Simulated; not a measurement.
Values are calculated unless marked as measured or tabulated.
Initial-state core-level shifts of the mendelevium ion Md+ when its valence configuration changes from [Rn] 5f13 7s1. Level of theory: scalar-relativistic Kohn-Sham, PBE, spin-unpolarised, spherical densities, finite nucleus; Fermi nuclear charge, rms radius 5.89 fm (estimated from 0.836 A^(1/3) + 0.57 fm) (a radial shooting solver on a logarithmic mesh with Libxc functionals). Shifts are changes of the shell-averaged eigenvalues in eV (positive: less bound); the change of the density at the nucleus, which sets a Mossbauer isomer shift, is in e/bohr^3, on a base of 1.496e+07.

valence                    1s       3d       4d       5s  density at nucleus
5f13.5 7s0.5           +3.108   +3.348   +3.343   +3.337                -263
5f12 7s2               -6.901   -7.475   -7.438   -7.383                +655
5f12 6d1 7s1           -5.702   -6.233   -6.201   -6.139                +215
5f13 7p1               -1.858   -1.828   -1.832   -1.836                -355
5f11.5 6d1 7s1.5       -9.236  -10.094  -10.029   -9.918                +558
5f13 7s0.5 7p0.5       -0.941   -0.926   -0.928   -0.930                -172
5f13 6d1               +0.711   +0.748   +0.747   +0.756                -348
5f11 7s1 7p2          -18.013  -19.237  -19.121  -18.940                +568
5f10.5 6d1 7s1.5 7p1  -18.591  -20.163  -20.003  -19.736                +909

Run times: 10 timed runs behind this took 0.14 to 0.16 s of wall time each (median 0.15 s), on one thread (processor not recorded).
